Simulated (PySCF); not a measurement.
Isomers of C12H14, from PBE0-D3(BJ)/def2-SVP geometry optimisation, gas phase (PySCF 2.14.0). One conformer each, no zero-point energy, no frequencies.

Task: Which isomer lies lowest at this level?
A. `[cH:1]1[cH:2][c:3]2[c:4]([c:5]([CH:6]3[CH2:7][CH2:8][CH2:9][CH2:10]3)[cH:11]1)[CH2:12]2` with C4–C5–C6–C7 43°, C5–C6–C7–C8 -112°, C6–C7–C8–C9 -33°, C7–C8–C9–C10 43°, C8–C9–C10–C6 -36°: A = 2000, B = 637.2, C = 547.2 MHz, dipole 0.58 D
B. `[CH:1]1=[CH:2][C@@H:3]2[C@@H:4]3[C:5]([CH:6]4[CH2:7][CH2:8][CH2:9]4)=[CH:10][C@H:11]1[C@H:12]23` with C4–C5–C6–C7 50°, C1–C2–C3–C4 55°, C2–C3–C4–C5 1°, C3–C4–C5–C6 119°, C5–C6–C7–C8 -142°: A = 2216, B = 640.6, C = 626.3 MHz, dipole 0.31 D
C. `[CH:1]#[C:2][C@@H:3]([CH:4]=[CH2:5])[C:6]1=[CH:7][C@H:8]2[CH2:9][CH2:10][C@@H:11]1[CH2:12]2` with C2–C3–C4–C5 -124°, C2–C3–C6–C7 -132°: A = 1518, B = 742.1, C = 582.7 MHz, dipole 0.33 D
D. `C#C[C@@H]1C[C@]2(C#CC)C[C@H]1[C@@H]2C`: A = 1708, B = 556.6, C = 483.2 MHz, dipole 1.18 D

Result: A. That is `C1CC(CC1)c1c2c(C2)ccc1`, 6.7 kcal/mol below the next.

```
                                    SMILES                                                                                    mapped SMILES      E (Eh)  relative (kcal/mol)  relative (kJ/mol)  dipole (D)
                    c1cc2c(c(C3CCCC3)c1)C2          [cH:1]1[cH:2][c:3]2[c:4]([c:5]([CH:6]3[CH2:7][CH2:8][CH2:9][CH2:10]3)[cH:11]1)[CH2:12]2  -464.76080                  0.0                0.0        0.58
C1=C[C@@H]2[C@@H]3C(C4CCC4)=C[C@H]1[C@H]23  [CH:1]1=[CH:2][C@@H:3]2[C@@H:4]3[C:5]([CH:6]4[CH2:7][CH2:8][CH2:9]4)=[CH:10][C@H:11]1[C@H:12]23  -464.75016                  6.7               27.9        0.31
       C#C[C@@H](C=C)C1=C[C@H]2CC[C@@H]1C2      [CH:1]#[C:2][C@@H:3]([CH:4]=[CH2:5])[C:6]1=[CH:7][C@H:8]2[CH2:9][CH2:10][C@@H:11]1[CH2:12]2  -464.71091                 31.3              131.0        0.33
     C#C[C@@H]1C[C@]2(C#CC)C[C@H]1[C@@H]2C        [CH:1]#[C:2][C@@H:3]1[CH2:4][C@:5]2([C:6]#[C:7][CH3:8])[CH2:9][C@H:10]1[C@@H:11]2[CH3:12]  -464.67965                 50.9              213.1        1.18
```

As drawn, the lowest has an aromatic ring and a three-membered ring, which the highest lacks; the highest has a four-membered ring, a C≡C bond and a quaternary carbon, which the lowest lacks.

Timing: 4 timed runs behind this (PBE0-D3(BJ)/def2-SVP geometry optimisation; inputs of 26 atoms) took 87 s to 6.3 min of wall time each, on 2 threads of various AMD EPYC and Intel Xeon processors. The hosts were shared with other jobs.
